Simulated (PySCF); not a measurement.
## 31P chemical shifts

[PySCF 2.14: GFN2-xTB structure; NMR shieldings at PBE0/pcSseg-1/GIAO; no solvent; a single conformation; no relativistic terms; one averaged value for each set of equivalent atoms]

Shieldings were converted by a linear fit to measured shifts: 31P: δ = 270.09 − 0.828σ (rms 18.1 ppm, 64 shifts vs H3PO4, solution or neat liquid). Occasional misses reach two or three times the rms, and more in compound classes unlike the fitted ones.

Q: Give the 31P shifts of `CCC[P@H](=O)C(C)=O`, `Cc1cpc(C(C)C)s1`.

A: 
```
          compound                                     environment  δ (ppm)
CCC[P@H](=O)C(C)=O                  phosphorus bonded to 2 C, O, H     -0.7
   Cc1cpc(C(C)C)s1  phosphorus bonded to 2 C, in a 5-membered ring    183.6
```

Q: Match the shifts 223.4, 174.8, 37.1, -0.7, -57.3 ppm to `CC(C)(C)c1pccs1`, `CCC[P@H](=O)C(C)=O`, `C/C=P\C(F)(F)F`, `CC1=C[P@]1(=S)C1CCC1`, `C=C[P@@](=O)(O)C(C)C`.

A: 223.4: C/C=P\C(F)(F)F (phosphorus bonded to 2 C); 174.8: CC(C)(C)c1pccs1 (phosphorus bonded to 2 C, in a 5-membered ring); 37.1: C=C[P@@](=O)(O)C(C)C (phosphorus bonded to 2 C, 2 O); -0.7: CCC[P@H](=O)C(C)=O (phosphorus bonded to 2 C, O, H); -57.3: CC1=C[P@]1(=S)C1CCC1 (phosphorus bonded to 3 C, S, in a 3-membered ring).

Cost: 7 timed runs behind this (PBE0/pcSseg-1 NMR shielding; inputs of 11 to 20 atoms) took 31 s to 2.2 min of wall time each (median 52 s), on one thread of Arm Neoverse V2 or Intel Xeon Platinum 8488C (where recorded). Some hosts were shared with other jobs.
